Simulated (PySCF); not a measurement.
Mayer bond orders and bond lengths

Species: C3H11NOSi2.
Numbering: `[OH:1][SiH2:2][N:3]1[CH2:4][CH2:5][SiH2:6][CH2:7]1` (hydrogens: H8 on O1; H9, H10 on Si2; H11, H12 on C4; H13, H14 on C5; H15, H16 on Si6; H17, H18 on C7)

Geometry (GFN2-xTB, Å), atoms numbered from 1 in this order:
```xyz
18
C3H11NOSi2 angstrom
O      3.003    0.541    0.567
Si     2.061   -0.771    0.382
N      0.430   -0.282    0.177
C     -0.602   -1.144   -0.341
C     -1.594   -0.289   -1.140
Si    -1.669    1.325   -0.133
C     -0.165    0.811    0.927
H      2.982    1.244   -0.077
H      2.397   -1.493    1.609
H      2.377   -1.517   -0.837
H     -0.142   -1.922   -0.953
H     -1.136   -1.637    0.486
H     -1.195   -0.110   -2.139
H     -2.544   -0.806   -1.259
H     -1.420    2.519   -0.945
H     -2.892    1.473    0.660
H      0.580    1.591    1.079
H     -0.480    0.472    1.925
```

Bond orders from the PBE0/pcSseg-1 density (PySCF). One conformer (not necessarily the lowest) at the GFN2-xTB geometry, without solvent, vibrations or thermal averaging.

Question: How far do the computed orders between heavy atoms stray from the drawn ones?

Answer: The largest departure is 0.100, at Si6–C7 (drawn single, 0.900).

Question: Set the Mayer orders of the bonds between heavy atoms beside their lengths.

Answer: 
| bond | drawn as | length (Å) | Mayer order |
| --- | --- | --- | --- |
| O1–Si2 | single | 1.626 | 1.021 |
| Si2–N3 | single | 1.716 | 0.964 |
| N3–C4 | single | 1.441 | 0.951 |
| C4–C5 | single | 1.535 | 1.019 |
| C5–Si6 | single | 1.904 | 0.926 |
| Si6–C7 | single | 1.911 | 0.900 |
| C7–N3 | single | 1.452 | 0.926 |

Bonds between the same two heavy elements. C–N: lowest C7–N3 (0.926, 1.452 Å), highest N3–C4 (0.951, 1.441 Å). C–Si: lowest Si6–C7 (0.900, 1.911 Å), highest C5–Si6 (0.926, 1.904 Å).

Question: And the bonds to hydrogen?

Answer: H–O: 0.93 (1 bond); H–Si: 0.88 to 0.95 (4 bonds); C–H: 0.94 to 0.95 (6 bonds).

Question: Sum the orders of all bonds at each heavy atom with more than one neighbour and set the sums beside the valence in the SMILES.

Answer: O1 1.955 (drawn 2), Si2 3.761 (drawn 4), N3 2.841 (drawn 3), C4 3.863 (drawn 4), C5 3.839 (drawn 4), Si6 3.721 (drawn 4), C7 3.711 (drawn 4). Orders between atoms that aren't bonded are not in these sums.

Mayer orders depend on the basis set.

Time and hardware: the PBE0/pcSseg-1 NMR shielding run behind this (18 atoms in its input) needed 49 s (wall time) on one thread (processor not recorded).
